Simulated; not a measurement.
An input meant for the cluster Si₂W₂ (charge 0, singlet; atoms displaced at random, 0.15 Å in each coordinate).

```yaml
crystal:
  periodic: [false, false, false]
  atoms:
    - {symbol: W, position_ang: [0.207953, 0.416370, -1.194129]}
    - {symbol: W, position_ang: [0.880346, -0.805161, 0.274961]}
    - {symbol: Si, position_ang: [0.460543, 1.641390, 0.776642]}
    - {symbol: Si, position_ang: [-1.227155, -1.237636, -0.257607]}
basis:
  gaussian: {orbitals: def2-TZVPD, fitting: {mean_field: cc-pVTZ-jkfit}}
hamiltonian: {xc: {name: CAM-B3LYP}, dispersion: d3bjatm}
scf: {lower_state_search: off}
output: {forces: true}
```

```sh
$ dft run in.yaml --threads 4 --pin off --events-out ev --progress --plain --max-ram 3916MiB
```

Shortened log:

```
Functional definition: CAM-B3LYP
Error: [file] the basis set cc-pVTZ-JKFIT has no functions for W
```

In the def2 sets W takes a core potential; there is no spin–orbit coupling.

Run time: the calculation behind this (4 atoms in its input) lasted 0.1 s of wall time on 4 threads of Arm Neoverse V1. The host was shared, so the time is rough. The program was a development build.
